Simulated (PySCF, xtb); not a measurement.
C4H10B, SMILES CC[B]CC (connectivity only; charge and spin as stated), charge +1, multiplicity 1.

GFN2-xTB run with xtb at its own geometry gives an orbital gap of 3.38 eV.

Coordinates come from a PBE0-D3(BJ)/def2-SVP optimisation. The multiplicity is an assumed one; no other spin state was optimised. The isomer is the one that the SMILES or the coordinates give; other isomers of the formula were not compared. One conformer was computed; it need not be the lowest.

What does PBE/def2-TZVP (PySCF) give? (Estimate from the structure and the level; the computed values follow.)

gap 5.14 eV (levels -13.23 and -8.10 eV).
